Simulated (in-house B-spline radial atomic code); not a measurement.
Orbital energies and mean radii along the 53-electron series, configuration 1s2 2s2 2p6 3s2 3p6 3d10 4s2 4p6 4d10 4f5/2(6) 4f7/2(1). The effective charge is n√(-2ε), a non-relativistic measure. Computed with an all-electron radial atomic-structure program (B-spline basis): Dirac-Hartree-Fock, jj configuration that fills j = l - 1/2 first, finite nuclei.

For ions that NIST doesn't list, the configuration is carried over from the isoelectronic series.

```tsv
ion	Z	energy of 4d3/2 (Eh)	mean radius of 4d3/2 (bohr)	energy of 4s1/2 (Eh)	mean radius of 4s1/2 (bohr)	energy of 4p1/2 (Eh)	mean radius of 4p1/2 (bohr)	effective charge of 4d3/2
Cn59+	112	-159.78	0.24267	-212.61	0.22247	-203.98	0.21734	71.506
Fl61+	114	-169.41	0.23636	-226.49	0.21546	-217.63	0.21016	73.628
Mc62+	115	-174.33	0.23332	-233.68	0.21203	-224.72	0.20665	74.689
Lv63+	116	-179.32	0.23035	-241.05	0.20867	-232	0.20319	75.752
Ts64+	117	-184.39	0.22744	-248.59	0.20535	-239.46	0.19978	76.815
Og65+	118	-189.53	0.2246	-256.33	0.20208	-247.13	0.19642	77.878
```

Question: How does the screening of 4d3/2 change?

Answer: Z less the effective charge goes from 40.49 at Z = 112 to 40.12 at Z = 118.

Time and hardware: 6 timed runs behind this needed 0.49 to 0.81 s of wall time each (median 0.68 s), on one thread (processor not recorded).
